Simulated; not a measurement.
Reactions of `C[SiH2][Al]1[O][GaH]1`.

Isolated molecules relaxed with PBE0-D4/def2-TZVP; ΔE leaves out vibrations. CCSD(T)/CBS adds triple-zeta CCSD(T) − MP2 to the extrapolated MP2 energy (def2 sets, frozen cores). This one scheme is used for every species, atoms too. For atomizations the MP2-based limit and the directly extrapolated one differ by several kJ/mol either way, and by 10 to 25 for some Ge, Se and Sn compounds, so smaller differences from it don't rank the levels. Functionals use def2-TZVPP. No spin–orbit coupling; open shells (•) take unrestricted orbitals. Spin–orbit coupling would lower the free atoms: a little for Al, C, O, Si; clearly for Ga. Bonds to Ga are less sure, by a few kJ/mol each and by 10 to 20 or more in all where they break to atoms, as the def2 sets lack core-valence functions. Scalar relativity is left out up to krypton. One conformer a species, not always the lowest.

| reaction | CCSD(T)/CBS(def2) (eV) |
| --- | --- |
| `C[SiH2][Al]1[O][GaH]1` + `F[SiH3]` → `F[SiH2][Al]1[O][GaH]1` + `C[SiH3]` | 0.13 |
| `C[SiH2][Al]1[O][GaH]1` → Al• + C• + Ga• + 6 H• + O• + Si• | ? |
| `C[SiH2][Al]1[O][GaH]1` + NH₃ → `[NH2][Al]1[O][GaH]1` + `C[SiH3]` | -0.81 |
| `C[SiH2][Al]1[O][GaH]1` + H–F → `F[SiH2][Al]1[O][GaH]1` + CH₄ | -1.25 |

Task: Fill in the missing values. (An estimate is asked.)

Result: the program gave: `C[SiH2][Al]1[O][GaH]1` → Al• + C• + Ga• + 6 H• + O• + Si•: +36.43 eV.

Largest T1 diagnostic: 0.018, for Al•.

Wall-clock times of runs on species here (2 to 11 atoms): PBE0-D4/def2-TZVPP single point (8 runs), 0.15 to 4.3 s each; PBE0-D4/def2-TZVP vibrational analysis (8 runs), 1.2 s to 3.3 min each. They ran on 2 to 4 threads of various AMD EPYC, Arm Neoverse and Intel Xeon processors (where recorded). Some hosts were shared, so the times are rough. The program was a development build.
